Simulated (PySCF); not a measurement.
**Structure and largest two-photon cross section among the few lowest singlets (linear parallel light, single beam, Lorentzian half width 0.1 eV, states within 0.08 eV summed)**

Theory: TDDFT CAM-B3LYP/aug-cc-pVDZ excited states, vertical, gas phase (PySCF). Geometry: PBE0-D3(BJ)/def2-SVP.

Each molecule in one low-energy conformer.

Problem. How does the largest two-photon cross section among the few lowest singlets (linear parallel light, single beam, Lorentzian half width 0.1 eV, states within 0.08 eV summed) change along this series?
- C=C(C)c1ccccc1 (H on C replaced by isopropenyl)
- c1ccc(-c2cccs2)cc1 (H on C replaced by 2-thienyl)
- FC(F)(F)c1ccccc1 (H on C replaced by CF3)
- NCc1ccccc1 (H on C replaced by CH2NH2)
- FC(F)=C(F)c1ccccc1 (H on C replaced by CF=CF2)
- FC(F)(F)Sc1ccccc1 (H on C replaced by SCF3)
- O=COc1ccccc1 (H on C replaced by OCHO)

Solution. 
```
          molecule  S1 (eV)  f(S1)  largest σ (GM)  at photon λ (nm)
    C=C(C)c1ccccc1     5.09  0.108             3.9               395
c1ccc(-c2cccs2)cc1     4.36  0.416             4.2               429
  FC(F)(F)c1ccccc1     5.42  0.005             1.5               362
        NCc1ccccc1     5.35  0.001             2.5               384
FC(F)=C(F)c1ccccc1     5.07  0.032             1.5               476
 FC(F)(F)Sc1ccccc1     5.35  0.006             0.4               368
      O=COc1ccccc1     5.44  0.002             1.6               370
```
The largest two-photon cross section among the few lowest singlets (linear parallel light, single beam, Lorentzian half width 0.1 eV, states within 0.08 eV summed) is lowest for FC(F)(F)Sc1ccccc1 and highest for c1ccc(-c2cccs2)cc1.

Timing: 7 timed runs behind this (inputs of 15 to 19 atoms) took 49 s to 2.9 min of wall time each (median 2 min), on one thread of AMD EPYC 9R14 or Arm Neoverse V1. The hosts were shared with other jobs.
